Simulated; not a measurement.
The gradient vanishes at this geometry of C2H6Cl2Si2, reached from a start meant as C2H6Cl2Si2 (point group C1).

```xyz
12

Cl    -0.0128     2.1974    -1.6808
C     -0.2321     0.4901    -1.2166
Si     1.2724    -0.3220    -0.3529
C      0.3030    -0.5157     1.2642
Si    -1.1853     0.2524     0.4103
Cl    -2.7571    -1.0623     0.2152
H     -0.6273    -0.0499    -2.0760
H      1.6510    -1.6204    -0.9704
H      2.4450     0.5834    -0.2791
H      0.6833     0.0752     2.0998
H      0.1612    -1.5434     1.5991
H     -1.7013     1.5153     0.9871
```
Charge 0, spin multiplicity 1.

**Question.** A frequency calculation with PBE0/def2-TZVP, restricted as run follows. What does it show?

**Answer.** First-order saddle, 44i cm⁻¹. Vibrational wavenumbers (cm⁻¹): 44i, 120, 142, 202, 232, 393, 432, 512, 555, 622, 653, 671, 706, 708, 753, 792, 827, 885, 930, 936, 966, 976, 1166, 1378, 2220, 2243, 2248, 3098, 3134, 3160. The lowest imaginary mode moves mainly H10, H8, H11, H9, H12. Stepping along it and relaxing lowers the energy by 0.73 kcal/mol: the bonds are kept (that point against this one: the four-membered Si–C–Si–C ring is more puckered; Cl–C–Si–Cl torsions 96° against 129°), and the point group is then C1 (minimum).
